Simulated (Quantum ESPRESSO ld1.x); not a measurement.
All-electron atom: Bk7+ in [Rn] 5f4 (the NIST ground configuration). Calculated with ld1.x of Quantum ESPRESSO 7.5: Dirac Kohn-Sham, PBEsol, spin-unpolarised, spherical densities, point nucleus; open shells are shared between the two j in proportion to 2j + 1.

Unscreened Slater integrals over Kohn-Sham orbitals (cm^-1). Large and small components are both included.

| integral | value |
|---|---|
| F0(5f7/2,5f7/2) | 193870 |
| F2(5f7/2,5f7/2) | 99217 |
| F4(5f7/2,5f7/2) | 65852 |
| F6(5f7/2,5f7/2) | 48750 |
| F0(5f7/2,5f5/2) | 195490 |
| F2(5f7/2,5f5/2) | 99993 |
| F4(5f7/2,5f5/2) | 66364 |
| G2(5f7/2,5f5/2) | 99838 |
| G4(5f7/2,5f5/2) | 66277 |
| G6(5f7/2,5f5/2) | 49069 |
| F0(5f7/2,6p3/2) | 149870 |
| F2(5f7/2,6p3/2) | 65391 |
| G2(5f7/2,6p3/2) | 36167 |
| G4(5f7/2,6p3/2) | 28348 |
| F0(5f7/2,6p1/2) | 163200 |
| G4(5f7/2,6p1/2) | 38811 |
| F0(5f7/2,6s1/2) | 171560 |
| G3(5f7/2,6s1/2) | 51408 |
| F0(5f5/2,5f5/2) | 197170 |
| F2(5f5/2,5f5/2) | 100840 |
| F4(5f5/2,5f5/2) | 66940 |
| F0(5f5/2,6p3/2) | 150490 |
| F2(5f5/2,6p3/2) | 64807 |
| G2(5f5/2,6p3/2) | 34792 |
| G4(5f5/2,6p3/2) | 27444 |
| F0(5f5/2,6p1/2) | 164020 |
| G2(5f5/2,6p1/2) | 50150 |
| F0(5f5/2,6s1/2) | 172530 |
| G3(5f5/2,6s1/2) | 50297 |
| F0(6p3/2,6p3/2) | 131250 |
| F2(6p3/2,6p3/2) | 72602 |
| F0(6p3/2,6p1/2) | 138310 |
| G2(6p3/2,6p1/2) | 71165 |
| F0(6p3/2,6s1/2) | 142290 |
| G1(6p3/2,6s1/2) | 85085 |
| F0(6p1/2,6p1/2) | 147450 |
| F0(6p1/2,6s1/2) | 152730 |
| G1(6p1/2,6s1/2) | 106080 |
| F0(6s1/2,6s1/2) | 158860 |

Time and hardware: the run behind this needed 1.6 s on one thread (processor not recorded).
